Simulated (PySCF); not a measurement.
# [Er(ox)]+ at several levels of theory

Computed with PySCF 2.14.0 (density fitting, no spin-orbit coupling) at the geometry relaxed with TPSS:

```xyz
7
[Er(ox)]+ (singlet in the valence; each metal's 4f electrons, 11 of them, lie in its core potential, out of spins and levels)
Er    0.0000    0.0000   -0.7339
O     1.2623    0.0000    0.8017
O    -1.2623    0.0000    0.8017
C     0.7897    0.0000    2.1195
C    -0.7897    0.0000    2.1195
O     1.4698    0.0000    3.0918
O    -1.4698    0.0000    3.0918
```

```
level                                                 basis    state  HOMO (eV)  gap (eV)  charge on Er1 (e)  population of f-type functions on Er1 (polarisation alone where 4f lies in the core)  dipole about the centre of mass (D)  largest force component (eV/Å)
 TPSS     Er lcecp-1-SVP with ECP57, O def2-SVP, C def2-SVP  singlet     -10.84      2.15               1.44                                                                                  0.05                                10.14                            0.01
 TPSS  Er lcecp-1-TZVP with ECP57, O def2-TZVP, C def2-TZVP  singlet     -10.85      2.18               1.67                                                                                  0.05                                10.59                            0.34
```

In the lcecp rows the 4f levels are missing from HOMO and gap, and the state counts the valence alone.

Charges are Mulliken's, which hang on the basis. The relaxation used the grid (50, 194), these runs (75, 302) or, all-electron (x2c bases, spin-free X2C Hamiltonian), (99, 590).

Question: Order these levels, in the first row's basis, by the HOMO–LUMO gap they give here, smallest first.
A. TPSSh
B. B3LYP
C. CAM-B3LYP
D. wB97X

Answer: A (2.95 eV), B (3.36 eV), C (5.97 eV), D (8.32 eV).

Question: And their other results?

Answer: 
```tsv
level	state	HOMO (eV)	gap (eV)	charge on Er1 (e)	population of f-type functions on Er1 (polarisation alone where 4f lies in the core)	dipole about the centre of mass (D)	largest force component (eV/Å)
CAM-B3LYP	singlet	-13.56	5.97	1.51	0.06	11.31	1.17
wB97X	singlet	-14.48	8.32	1.56	0.06	11.75	1.05
TPSSh	singlet	-11.41	2.95	1.49	0.06	10.63	0.46
B3LYP	singlet	-12.00	3.36	1.47	0.06	10.72	0.74
```

In the first row's basis the gap widens with exact exchange: 2.2 eV for TPSS (none); 3.0 to 3.4 eV for TPSSh, B3LYP (a fixed share); 6.0 to 8.3 eV for CAM-B3LYP, wB97X (rising or full at long range).

No frequency check is given that shows the relaxed geometry to be a minimum. An lcecp potential fixes the number of 4f electrons, so in runs with it no electron can move into or out of that shell.

Timing: 6 timed runs behind this (inputs of 7 atoms) took 6 to 44 s of wall time each (median 8.4 s), on 2 threads of Intel Xeon 6975P-C (Granite Rapids). The hosts were shared with other jobs, which can slow a run.
